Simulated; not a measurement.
Input: A basis named .json is the Basis Set Exchange file of that set.

Input:
```yaml
crystal:
  periodic: [false, false, false]
  atoms:
    - {symbol: O, position_ang: [0.84597041, -0.68243539, -0.03783429]}
    - {symbol: N, position_ang: [0.21645173, 0.40634314, -0.02885563]}
    - {symbol: O, position_ang: [-1.03536567, 0.32688515, 0.06308297]}
basis:
  gaussian:
    orbitals: def2-QZVPP.json
hamiltonian:
  xc: {name: PBE0}
total_charge: -1
```

Problem. What final total energy does it print?

Solution. -205.03154 Eh (PBE0/def2-QZVPP). The basis has 171 functions.
